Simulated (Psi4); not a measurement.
C$_{2}$HO$_{2}$, charge -1, singlet, geometry from GFN2-xTB (a gas-phase anion, which may not be bound at this level).

Here is a job for Psi4.
```
memory 2 GB

molecule {
-1 1
  C     0.31713830    0.54782505   -0.19540831
  C    -0.03599745   -0.70869134    0.06198081
  O     0.81236598    1.62949696    0.08359265
  O    -1.13968581   -1.34581562    0.02327185
  H     0.93171368   -1.30425298   -0.05435090
}

set basis 6-311g**

energy('scf')
print_variables()
```

Q: Estimate the nuclear repulsion energy that HF/6-311G** (Psi4) returns for this input.

A: 93.2290 Eh

Q: Predict the total energy from HF/6-311G**.

A: -226.0079 Eh

Q: What is the computed number of basis functions (HF/6-311G**)?

A: 78

A gas-phase anion may not be bound at this level; its values then depend on the basis.
